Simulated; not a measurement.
Reactions of C2H5FO, SMILES `CC(O)F`.

Computed with an electronic-structure code on PBE0-D4/def2-TZVP structures; ΔE is electronic, products minus reactants. CCSD(T)/CBS is the MP2 limit (def2-TZVPP, def2-QZVPP) plus CCSD(T) − MP2 in def2-TZVPP, frozen cores. This one scheme is used for every species. DFT in def2-TZVPP. For Ge outer-core shells are correlated without core-valence functions, which leaves a few kJ/mol of doubt a bond. Scalar relativity is left out up to krypton. Each species was taken in one conformer, which may not be the lowest.

| reaction | r2SCAN-D4 (eV) | PBE0-D4 (eV) | RPA@PBE/def2-TZVPP (eV) | MP2/CBS(def2) (eV) | CCSD(T)/CBS(def2) (eV) |
| --- | --- | --- | --- | --- | --- |
| `CC(O)F` + `C1=C[SiH2]1` → `C[SiH]1C=C1` + `OCF` | -0.20 | -0.22 | -0.17 | -0.23 | -0.20 |
| `CC(O)F` + propane → `CCCC(C)O` + H–F | 0.14 | 0.05 | 0.00 | -0.17 | -0.08 |
| `CC(O)F` + NH₃ → `CC(N)F` + H₂O | -0.06 | -0.09 | -0.07 | -0.15 | -0.12 |
| `CC(O)F` + H₂ → `OCF` + CH₄ | -0.42 | -0.46 | -0.45 | -0.41 | -0.43 |
| `CC(O)F` + `C[O][Ge][SH]` → `C[O][Ge][S]C` + `OCF` | 0.38 | 0.35 | 0.35 | 0.34 | 0.37 |

Largest T1 diagnostic: 0.015, for `C[O][Ge][SH]`.

Wall times of runs on species here (2 to 11 atoms): CCSD(T)/def2-QZVPP single point (5 runs), 0.15 to 10 s each on 2 threads; PBE0-D4/def2-TZVP vibrational analysis (13 runs), 0.15 s to 3.9 min each on 2 to 4 threads. They ran on various AMD EPYC, Arm Neoverse and Intel Xeon processors (where recorded). Some hosts were shared with other jobs. The program was a development build.
